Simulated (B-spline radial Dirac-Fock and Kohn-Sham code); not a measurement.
## X-ray scattering factor of Bk

System: the free berkelium atom in the configuration [Rn] 5f9 7s1 7p1 (an excited configuration).

Calculated with a radial B-spline solver, using configuration-average Dirac-Fock orbitals. f₀ is the Fourier transform of the spherical electron density, S the Waller-Hartree incoherent function, and s = sin θ/λ. The electron scattering factor follows from the Mott-Bethe formula f_e = 0.023934 Å⁻¹·(Z − f₀)/s².

```tsv
s (Å⁻¹)	f₀	S	f_e (Å)
0	97.000	0.000	–
0.05	95.137	2.314	17.837
0.1	91.435	5.755	13.320
0.15	87.150	9.218	10.478
0.2	82.481	12.449	8.688
0.25	77.711	15.374	7.386
0.3	73.116	18.109	6.351
0.35	68.860	20.726	5.498
0.4	64.999	23.211	4.787
0.45	61.521	25.541	4.193
0.5	58.384	27.728	3.697
0.6	52.932	31.780	2.930
0.7	48.324	35.516	2.378
0.8	44.361	38.972	1.969
0.9	40.920	42.173	1.657
1	37.901	45.146	1.414
1.1	35.219	47.886	1.222
1.2	32.798	50.374	1.067
1.4	28.539	54.592	0.836
1.6	24.891	58.008	0.674
1.8	21.812	60.941	0.555
2	19.308	63.594	0.465
2.5	15.241	69.447	0.313
3	13.017	74.282	0.223
3.5	11.325	78.028	0.167
4	9.730	80.849	0.131
5	7.097	84.797	0.086
6	5.573	87.521	0.061
```

f₀ starts at the number of electrons, 97, and has fallen to half at s ≈ 0.70 Å⁻¹. The sum of ⟨r²⟩ over the electrons is 118.9 bohr². It fixes the forward electron scattering factor, f_e(0) = (a₀/3)Σ⟨r²⟩ = 20.966 Å.
